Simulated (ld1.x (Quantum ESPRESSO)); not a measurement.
# LDA (PZ) ultrasoft dataset for Tb (Z = 65), scalar-relativistic all-electron reference.

* Element: Tb (Z = 65)
* Generator: ld1.x (Quantum ESPRESSO) 7.5
* Type: ultrasoft
* Functional: LDA (PZ)
* Relativity: scalar-relativistic
* Frozen core: [Kr] 4d10
* Valence charge: 19
* Reference configuration: 4f9 5s2 5p6 5d0 6s2 6p0
* Partial waves: 5s (bound): rcut 1.70, rcutus 2.00 bohr; 6s (bound): rcut 1.70, rcutus 2.00 bohr; 5p (bound): rcut 2.55, rcutus 3.20 bohr; 6p (bound, empty): rcut 2.55, rcutus 3.20 bohr; 5d (bound, empty): rcut 1.95, rcutus 2.65 bohr; 5d channel at 1.25 Ry: rcut 1.95, rcutus 2.65 bohr; 4f (bound): rcut 1.05, rcutus 1.45 bohr; 4f channel at 0.75 Ry: rcut 1.05, rcutus 1.45 bohr
* Local potential: all-electron potential smoothed inside 3.05 bohr (lloc = -1)
* Core correction: a·sin(br)/r model core inside 1.10 bohr
* Augmentation charge: built from norm-conserving waves at rcut, not smoothed further

(1) Does the generator finish with these settings?

Results:

(1) No. ld1.x (Quantum ESPRESSO) 7.5 stopped with "run_pseudo: Errors in PS-KS equation": the pseudo-atom solver did not find the valence states with the expected number of nodes, which is the usual sign of a ghost state. Before that it printed "Warning: n=2, l=1 expected 0 nodes, found 1".

Time and hardware: the calculation behind this lasted 0.73 s of wall time on one thread (processor not recorded).
